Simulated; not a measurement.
All-electron atom: the berkelium ion Bk43+ in [Kr] 4d10 4f8.

All-electron calculation, Dirac Kohn-Sham, BLYP, spin-unpolarised, spherical densities, finite nucleus; open shells fill j = l - 1/2 first; Fermi nuclear charge, rms radius 5.82 fm (estimated from 0.836 A^(1/3) + 0.57 fm). Program: a radial shooting solver on a logarithmic mesh with Libxc functionals.

Energy parts (eV):
| part | energy |
|---|---|
| total | -846457.84 |
| kinetic | 1073913.10 |
| electron-nucleus | -2119218.05 |
| Hartree | 211327.10 |
| exchange-correlation | -12480.00 |

Orbitals (lengths in bohr, moments of r in powers of bohr; <r^-3> diverges for s and p1/2):
orbital	occ.	eigenvalue (eV)	<r^-3>	<1/r>	<r^4>	small-component weight
1s1/2	2	-133470.7	-	135.0	1.473e-07	1.44e-01
2s1/2	2	-26852.36	-	34.59	0.00001940	3.44e-02
2p1/2	2	-26037.08	-	34.62	0.00001087	3.46e-02
2p3/2	4	-21036.16	42950	24.25	0.00002254	2.86e-02
3s1/2	2	-8157.230	-	12.56	0.0006780	1.20e-02
3p1/2	2	-7780.131	-	12.48	0.0005667	1.20e-02
3p3/2	4	-6602.337	11020	9.730	0.0009548	1.02e-02
3d3/2	4	-6007.583	1970	9.625	0.0005926	1.01e-02
3d5/2	6	-5775.472	1468	9.103	0.0006851	9.65e-03
4s1/2	2	-3287.987	-	5.582	0.01186	4.75e-03
4p1/2	2	-3114.344	-	5.490	0.01164	4.66e-03
4p3/2	4	-2770.455	3313	4.556	0.01774	4.04e-03
4d3/2	4	-2496.795	577.6	4.411	0.01675	3.85e-03
4d5/2	6	-2431.592	421.3	4.232	0.01865	3.70e-03
4f5/2	6	-2084.280	113.1	4.032	0.01452	3.39e-03
4f7/2	2	-2065.016	105.6	3.966	0.01521	3.33e-03

The highest occupied level is 4f7/2 at -2065.0 eV. Summed over all electrons, <r^2> = 3.068 bohr^2, which gives a Langevin (diamagnetic) susceptibility term of -2.43 x 10^-6 cm^3/mol. For comparison, the ionisation energy in NIST's Atomic Spectra Database is 2050 eV (theoretical). In exact Kohn-Sham theory the highest level is minus the ionisation energy, but local and semilocal functionals leave it too shallow, through self-interaction and a potential that decays too fast; potentials with the right tail come closer.

Beside tabulated values, note that spin-unpolarised runs miss the spin-polarisation part of the exchange energy of open shells.

Run time: the run behind this took 0.11 s of wall time on one thread (processor not recorded).
